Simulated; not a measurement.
Someone proposes this structure and relaxes it. Ge3H6, drawn as [GeH][GeH2][GeH3].

```xyz
9

Ge     0.7561    -0.7978    -0.0317
Ge    -1.4501     0.1290    -0.0508
Ge     2.2800     0.8115     0.8715
H      0.7727    -2.0768     0.8439
H      1.1783    -1.1537    -1.4800
H     -1.4600     1.4114    -0.9214
H     -1.8700     0.4847     1.3982
H     -2.4406    -0.9075    -0.6399
H      2.2336     2.0993     0.0102
```
Charge 0, spin multiplicity 1.

Method: PBE0/def2-TZVP, restricted as run.

After 15 energy evaluations the energy has fallen by 6.52 kcal/mol and the intended bonds are there. The end point (C1): minimum.

Final geometry:
```xyz
9

Ge     0.8395    -0.7580    -0.0236
Ge    -1.4349     0.1417    -0.0339
Ge     2.2198     0.9323     1.1473
H      0.7673    -2.1213     0.6976
H      1.1997    -1.0296    -1.4999
H     -1.5138     1.3832    -0.9380
H     -1.8680     0.5531     1.3848
H     -2.4264    -0.9142    -0.5522
H      2.2169     1.8129    -0.1821
```

Another start of this set ends 10.9 kcal/mol lower at this level ([GeH2]1[GeH2][GeH2]1; D3h). Bonds are judged by distance (1.2 times the sum of covalent radii, 1.32 for bridging hydrogen, 1.5 where pieces are held stiffly; atoms across a flat four-ring of two O, N, S or halogen bridges, and doubly bridged s-block atoms, are not joined).
